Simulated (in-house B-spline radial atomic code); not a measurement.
How numerical settings move a run on Bk³⁺, [Rn] 5f8. Computed with an all-electron radial atomic-structure program (B-spline basis): Dirac-Kohn-Sham BLYP, spherical fractional occupations, Fermi nucleus of rms radius 5.81532 fm.

Command:
```bash
python run_scf.py task.json out
```
Settings of the sound reference run:
```
Z                97
electrons        94
configuration    [Rn] 5f8
hamiltonian      dirac
method           b88,lyp
spin_polarised   False
nucleus          fermi
rms_radius       5.815319
mass_number      247
atomic_mass      247.0703
speed_of_light   137.036
knot_spacing     0.22
spline_order     8
gauss_points     12
box_radius       16.22
max_iterations   70
damping          0.5
damped_steps     3
diis_vectors     10
tolerance        1e-08
start            Thomas-Fermi
```

Cost of the run: 2.5 s on 1 thread of Arm Neoverse N1 (shared host).

It converges in 10 iterations to -32198.889591 hartree, with 5f7/2 at -30.644 eV. The other runs change the listed settings, some to values that make no sense; their results aren't properties of the atom or ion. Radii are in bohr (the nuclear one in fm), a minus after a letter asks for a j subshell, and «unchanged» means within 1e-8 hartree. The run stops when the residual is below 10 × tolerance × max(1, Z/10), or a noise floor if that is larger, and the energy moves by less than 1e-8 × √|E| hartree; so very loose and very tight tolerances often act alike.

```tsv
changed settings	outcome
damped_steps = 30	converged in 18 iterations, energy unchanged, 5f7/2 level -1.6e-05 eV
electrons = 97, configuration = [Rn] 5f8 7s3, max_iterations = 75	stopped with error: shell 7s holds at most 2 electrons
knot_spacing = 2	converged in 9 iterations, energy +7.42e+03 hartree from the reference, 5f7/2 level -2.1e+02 eV (the program warns: 5f7/2 reaches the box edge; 1s1/2 reaches the box edge)
knot_spacing = 0.4	converged in 10 iterations, energy +4.61e-02 hartree from the reference, 5f7/2 level -4.1e-03 eV
box_radius = 0.97	converged in 8 iterations, energy +4.10e+02 hartree from the reference, 5f7/2 level +5.3e+02 eV (the program warns: 5f7/2 has a positive eigenvalue: unbound, held by the box; 5p1/2 has a positive eigenvalue: unbound, held by the box)
gauss_points = 16, box_radius = 2.43, max_iterations = 100, damping = 0.95, damped_steps = 30	converged in 36 iterations, energy +3.27e+00 hartree from the reference, 5f7/2 level +1.9e+01 eV (the program warns: 5f7/2 reaches the box edge; 5s1/2 reaches the box edge)
gauss_points = 4, max_iterations = 50, damping = 0.2	converged in 11 iterations, energy +1.02e-04 hartree from the reference, 5f7/2 level +2.9e-05 eV
box_radius = 64.88	converged in 10 iterations, energy +2.60e-08 hartree from the reference, 5f7/2 level -1.3e-06 eV
method = hf, spin_polarised = True	stopped with error: spin polarisation is not served with the Dirac Hamiltonian
box_radius = 0.65	converged in 8 iterations, energy +1.96e+03 hartree from the reference, 5f7/2 level +1.8e+03 eV (the program warns: 5f7/2 has a positive eigenvalue: unbound, held by the box; 4d3/2 has a positive eigenvalue: unbound, held by the box)
knot_spacing = 0.3	converged in 10 iterations, energy +3.46e-04 hartree from the reference, 5f7/2 level -3.7e-05 eV
knot_spacing = 1	converged in 10 iterations, energy +6.20e+02 hartree from the reference, 5f7/2 level -3.6e+01 eV (the program warns: 5f7/2 reaches the box edge; 2s1/2 reaches the box edge)
spline_order = 3, gauss_points = 16, max_iterations = 50, tolerance = 0.001	converged in 10 iterations, energy +1.41e+00 hartree from the reference, 5f7/2 level -9.3e-02 eV
max_iterations = 8, damping = 0.95, start = bare nucleus	not converged after 8 iterations, last residual 1.2e-01, last energy +3.59e-01 hartree from the reference
knot_spacing = 0.75	converged in 10 iterations, energy +3.38e+01 hartree from the reference, 5f7/2 level -9.1e-01 eV (the program warns: 4s1/2 reaches the box edge; 4p1/2 reaches the box edge)
box_radius = 3.24	converged in 10 iterations, energy +3.67e-01 hartree from the reference, 5f7/2 level +4.1e+00 eV (the program warns: 5f7/2 reaches the box edge; 5d3/2 reaches the box edge)
knot_spacing = 1.4	converged in 10 iterations, energy +1.85e+03 hartree from the reference, 5f7/2 level -9.5e+01 eV (the program warns: 5f7/2 reaches the box edge; 2s1/2 reaches the box edge)
box_radius = 2.43	converged in 9 iterations, energy +3.27e+00 hartree from the reference, 5f7/2 level +1.9e+01 eV (the program warns: 5f7/2 reaches the box edge; 5s1/2 reaches the box edge)
knot_spacing = 0.15	converged in 10 iterations, energy -5.93e-06 hartree from the reference, 5f7/2 level +1.7e-06 eV
box_radius = 32.44	converged in 10 iterations, energy +2.60e-08 hartree from the reference, 5f7/2 level -1.2e-06 eV
```

(1) What happens with box_radius = 4.87, max_iterations = 75, damped_steps = 30, diis_vectors = 1?

(2) What happens with electrons = 95, configuration = [Rn] 5f8 3f1, max_iterations = 75?

(3) What happens with box_radius = 1.62?

(4) What happens with knot_spacing = 0.1?

Answers

(1) Converged in 18 iterations, energy +4.53e-03 hartree from the reference, 5f7/2 level +1.4e-01 eV (the program warns: 5f7/2 reaches the box edge; 6s1/2 reaches the box edge).

(2) Stopped with error: there is no 3f shell.

(3) Converged in 9 iterations, energy +3.62e+01 hartree from the reference, 5f7/2 level +9.5e+01 eV (the program warns: 5f7/2 has a positive eigenvalue: unbound, held by the box; 6s1/2 has a positive eigenvalue: unbound, held by the box).

(4) Converged in 10 iterations, energy -5.57e-06 hartree from the reference, 5f7/2 level +8.7e-07 eV.
